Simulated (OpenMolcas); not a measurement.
Rn³⁺: effect of the basis set

- Program: OpenMolcas
- Method: CASSCF
- Active space: 5 electrons in 8 orbitals (6s 6p 7s 7p)
- State averaging: 2S+1 = 4 odd, 1 root; 2S+1 = 2 odd, 8 roots; 2S+1 = 4 even, 3 roots; 2S+1 = 2 even, 9 roots kept (CI in the orbitals of an earlier block)
- Spin-orbit coupling: state interaction with AMFI integrals over the reference wave functions, term energies averaged over their components

A. ANO-RCC-VTZP [8s7p5d3f2g], DKH2, point nucleus; cost about 40 core-seconds
B. ANO-RCC-VQZP [9s8p6d4f3g], DKH2, point nucleus; cost roughly 60 core-seconds
C. ANO-RCC [11s10p9d6f4g], DKH2, point nucleus; cost roughly 3 core-minutes

Energies in eV above 6s² 6p³ ⁴S°_3/2.

```json
{"Level": "6s² 6p³ ⁴S°_3/2 [51 %]", "A": "0.0000", "B": "0.0000", "C": "0.0000"}
{"Level": "6s² 6p³ ²D°_3/2 [55 %]", "A": "3.2443", "B": "3.2977", "C": "3.3060"}
{"Level": "6s² 6p³ ²D°_5/2", "A": "4.3474", "B": "4.4045", "C": "4.4141"}
{"Level": "6s² 6p³ ²P°_1/2", "A": "5.4477", "B": "5.5009", "C": "5.5111"}
{"Level": "6s² 6p³ ²P°_3/2 [60 %]", "A": "8.5932", "B": "8.7128", "C": "8.7296"}
{"Level": "6s 6p⁴ ⁴P_5/2", "A": "16.3088", "B": "16.3144", "C": "16.3215"}
{"Level": "6s 6p⁴ ⁴P_3/2", "A": "18.4010", "B": "18.4592", "C": "18.4574"}
{"Level": "6s 6p⁴ ⁴P_1/2", "A": "18.4910", "B": "18.5459", "C": "18.5388"}
```

Among A to C the level of the table that moves most is 6s² 6p³ ²P°_3/2 [60 %], by 1100 cm-1 (lowest in A, highest in C).

Active for correlation alone: 7p 7s; no level in the range computed is led by a configuration that fills them, so any true level of that kind is missing. Terms of s pⁿ other than that of highest spin mix with s² pⁿ⁻² d, which this space lacks; all of them can be thousands of cm-1 off, and some have no real level of that name. Spin-orbit splittings of 6p shells tend to come out small when the coupling is added on scalar orbitals. Only configurations of the active space appear. Levels that lie high or do not pair safely by name in every column are left out.

A share in square brackets marks a mixed level and gives the weight of the term that names it, the lowest over the columns. ° marks odd parity.

Hardware for the timed runs behind this: one thread of AMD EPYC 7R13 (Zen 3), where recorded. Some hosts were shared with other jobs.
